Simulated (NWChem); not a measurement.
System: C4H10N, doublet; SMILES CC[N]CC

```xyz
15

C     -2.4459    -0.0011    -0.3817
C     -1.1949     0.0024     0.4766
N      0.0000     0.0000    -0.3047
C      1.1949    -0.0024     0.4766
C      2.4459     0.0011    -0.3817
H     -2.4683     0.8839    -1.0348
H     -2.4687    -0.8918    -1.0272
H     -3.3553     0.0017     0.2381
H     -1.1952     0.8833     1.1567
H     -1.1952    -0.8727     1.1642
H      1.1952    -0.8833     1.1567
H      1.1952     0.8727     1.1642
H      2.4687     0.8918    -1.0272
H      2.4683    -0.8839    -1.0348
H      3.3553    -0.0017     0.2381
```
Atoms are numbered in this order, from 1.

Results from NWChem. Pople sets run with spherical d functions. Spin-unrestricted. In the optimisation the excess spin sits in b (C2, its own frame). All runs use the structure optimised with PBE0/def2-SVP, spin-unrestricted. Not confirmed as a minimum by frequencies. No stability test was run on the SCF state. Level B3LYP/6-31G*: energy and gradient on several grids; changes count from the extra-fine grid, which is no exact limit either.

Question: Which is the coarsest grid (coarse; xfine; xcoarse; medium; fine) from which on the energy stays within 500 μHa and each gradient component within 500 μHa/bohr of xfine?

Answer: coarse.
```tsv
grid	size of the energy change (μHa)	largest change of a gradient component (μHa/bohr)	time, medium = 1 (rough)
xcoarse	2000	1000	about 1
coarse	20	100	about 1
medium	< 10	< 30	about 1
fine	< 10	< 30	about 1
xfine	< 10	< 30	4
```
